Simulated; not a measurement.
Coupled-cluster diagnostics for SiMe4 (C₄H₁₂Si).

Geometry of the singlet (r2SCAN-D4/def2-SVP):

Cartesian coordinates in Å:
```
C -1.2951 -1.3507 -0.2280
C 1.1002 -0.4262 1.4703
C -0.8595 1.6480 0.3151
C 1.0545 0.1289 -1.5573
Si 0.0000 0.0000 0.0000
H -0.8250 -2.3300 -0.4183
H -1.9596 -1.1303 -1.0802
H -1.9286 -1.4552 0.6686
H 1.8714 0.3454 1.6319
H 1.6189 -1.3875 1.3184
H 0.5133 -0.5090 2.4004
H -0.1285 2.4618 0.4552
H -1.4880 1.6067 1.2203
H -1.5112 1.9288 -0.5291
H 0.4402 0.3777 -2.4388
H 1.5728 -0.8207 -1.7711
H 1.8243 0.9122 -1.4574
```

Correlated methods freeze 9 core orbitals.

(1) Estimate the CCSD(T) correlation energy, the shares of MP2 and (T), T1 and the reference's ⟨S²⟩ for: charge 0, singlet, own geometry in def2-SVP; and the rough time on 4 threads of Arm Neoverse V2 on a shared host.

## Answers

(1) 
```json
{"state": "charge 0, singlet, own geometry", "basis": "def2-SVP", "correlation (eV)": "-21.410", "MP2 share (%)": "87.5", "(T) share (%)": "2.8", "T1": "0.008", "⟨S²⟩ (pure)": "0.00 (0.00)", "wall time": "13 s"}
```
Customary marks for T1 are 0.02 (closed shells), 0.045 (open shells) and about 0.05 (3d metals). T1 stays under 0.02 throughout.
